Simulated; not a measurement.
The numbers below are computed, except where a source is named.
All-electron atom: neutral tennessine in [Rn] 5f14 6d10 7s2 7p5 (a chosen configuration; the ground configuration is not known).

Code: a radial shooting solver on a logarithmic mesh with Libxc functionals. Model: Dirac Kohn-Sham, exchange-only PBE, spin-unpolarised, spherical densities, finite nucleus; open shells are shared between the two j in proportion to 2j + 1; Fermi nuclear charge, rms radius 6.13 fm (estimated from 0.836 A^(1/3) + 0.57 fm).

Energy parts (Ry):
part                    energy
total             -107037.9374
kinetic            161592.0791
electron-nucleus  -304527.9151
Hartree             37424.5491
exchange            -1526.6505

Orbitals (lengths in bohr, moments of r in powers of bohr; <r^-3> diverges for s and p1/2; r(90%) holds 90 % of the orbital's charge):
| orbital | occ. | eigenvalue (Ry) | <r^4> | <r^-3> | r(90%) |
|---|---|---|---|---|---|
| 1s1/2 | 2 | -15890.50 | 4.665e-08 | - | 0.0173 |
| 2s1/2 | 2 | -3303.038 | 5.387e-06 | - | 0.0600 |
| 2p1/2 | 2 | -3236.322 | 2.684e-06 | - | 0.0499 |
| 2p3/2 | 4 | -2205.381 | 9.592e-06 | 88090 | 0.0692 |
| 3s1/2 | 2 | -894.9335 | 0.0001971 | - | 0.147 |
| 3p1/2 | 2 | -858.6683 | 0.0001551 | - | 0.139 |
| 3p3/2 | 4 | -607.4249 | 0.0003868 | 24490 | 0.174 |
| 3d3/2 | 4 | -547.0877 | 0.0002301 | 4451 | 0.154 |
| 3d5/2 | 6 | -506.8264 | 0.0002867 | 2836 | 0.162 |
| 4s1/2 | 2 | -262.0055 | 0.003684 | - | 0.304 |
| 4p1/2 | 2 | -243.3898 | 0.003476 | - | 0.300 |
| 4p3/2 | 4 | -170.7331 | 0.007556 | 7336 | 0.364 |
| 4d3/2 | 4 | -141.0694 | 0.007030 | 1316 | 0.359 |
| 4d5/2 | 6 | -129.9682 | 0.008395 | 805.3 | 0.375 |
| 4f5/2 | 6 | -91.18542 | 0.006617 | 222.3 | 0.355 |
| 4f7/2 | 8 | -87.87169 | 0.007182 | 199.3 | 0.362 |
| 5s1/2 | 2 | -71.54744 | 0.05159 | - | 0.584 |
| 5p1/2 | 2 | -62.89494 | 0.05489 | - | 0.594 |
| 5p3/2 | 4 | -41.40057 | 0.1167 | 2167 | 0.717 |
| 5d3/2 | 4 | -28.61819 | 0.1476 | 357.0 | 0.763 |
| 5d5/2 | 6 | -25.68440 | 0.1769 | 213.7 | 0.798 |
| 5f5/2 | 6 | -10.38141 | 0.3151 | 46.51 | 0.924 |
| 5f7/2 | 8 | -9.70926 | 0.3460 | 41.04 | 0.945 |
| 6s1/2 | 2 | -14.83672 | 0.7948 | - | 1.16 |
| 6p1/2 | 2 | -11.48093 | 0.9938 | - | 1.22 |
| 6p3/2 | 4 | -6.45953 | 2.428 | 477.5 | 1.53 |
| 6d3/2 | 4 | -2.42770 | 5.865 | 57.64 | 1.91 |
| 6d5/2 | 6 | -1.96955 | 7.741 | 32.68 | 2.05 |
| 7s1/2 | 2 | -1.69036 | 23.56 | - | 2.70 |
| 7p1/2 | 1.66667 | -0.85369 | 49.31 | - | 3.25 |
| 7p3/2 | 3.33333 | -0.29759 | 259.1 | 41.24 | 4.92 |

The highest occupied level is 7p3/2 at -4.049 eV. Summed over all electrons, <r^2> = 101.4 bohr^2, which gives a Langevin (diamagnetic) susceptibility term of -80.3 x 10^-6 cm^3/mol. The electron density at the nucleus is 5.551e+07 e/bohr^3. The density falls to 0.001 e/bohr^3 at r = 4.98 bohr.

The run behind this took 0.3 s (wall time) on one thread of Arm Neoverse N1. The host was shared, so the time is rough.
